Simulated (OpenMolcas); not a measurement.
A run on Pa3+.

```yaml
Program: OpenMolcas 26.06
Method: "SS-CASPT2, IPEA 0.35 Eh, no level shift (closed shells correlated: 6s 6p)"
Basis: ANO-RCC-VDZ [8s7p5d3f]
Scalar_Hamiltonian: DKH2, point nucleus
Active_space: 2 electrons in 7 orbitals (5f)
State_averaging: 2S+1 = 3 even, 21 roots; 2S+1 = 1 even, 28 roots
Spin-orbit_coupling: RASSI with atomic mean-field integrals over the reference wave functions, term energies averaged over their components
```

First CASPT2 step and the start of its output:

```
&CASPT2
Multistate=21 1 2 3 4 5 6 7 8 9 10 11 12 13 14 15 16 17 18 19 20 21
Frozen=20 19
IPEA=0.35
MaxIter=60
WThr=0.0 0.3 0.05
PrWF=0.5
NoMix
```

```
--- CASPT2 ---
Orbital specifications:
      -----------------------

      Symmetry species                           1   2
                                                ag  au
      Frozen orbitals                           20  19
      Inactive orbitals                          1   3
      Active orbitals                            0   7
      Secondary orbitals                        12  13
      Deleted orbitals                           0   0
      Number of basis functions                 33  42
Type of calculation                        MS-CASPT2
      Fock operator                              state-specific
      IPEA shift                                 0.35
      Real shift                                 0.00
      Imaginary shift                            0.00
      The input orbitals will be transformed to quasi-canonical
Reference energy:      -27176.4947670520
      E2 (Non-variational):      -0.1391855877
      E2 (Variational):          -0.1391856236
      Total energy:          -27176.6339526756
      Residual norm:              0.0000009925
      Reference weight:           0.95296
      Contributions to the CASPT2 correlation energy
      Active & Virtual Only:         -0.0015868895
      One Inactive Excited:          -0.0310471803
      Two Inactive Excited:          -0.1065515179
Reference energy:      -27176.4947670520
      E2 (Non-variational):      -0.1391314286
      E2 (Variational):          -0.1391314652
      Total energy:          -27176.6338985171
      Residual norm:              0.0000009732
      Reference weight:           0.95303
      Contributions to the CASPT2 correlation energy
      Active & Virtual Only:         -0.0015825143
      One Inactive Excited:          -0.0309876949
...
```

Over all roots the printed reference weights run from 0.00 to 0.95, and roots that are degenerate in the reference spread by up to 7300 cm-1.

**Question.** Did the run give usable levels, and if not, why?

**Answer.** No. The equations converged, but the reference weight falls to 0.00 for at least one root against 0.95 for the best. A drop of that size marks an intruder state, so the energies of such roots and the levels built on them can't be trusted.

The OpenMolcas run behind this took 16 s of wall time on one thread of Arm Neoverse V2. Command: `OMP_NUM_THREADS=1 MOLCAS_MEM=2252 MOLCAS_PROJECT=a pymolcas a.inp > a.log`. The host was shared with other jobs.
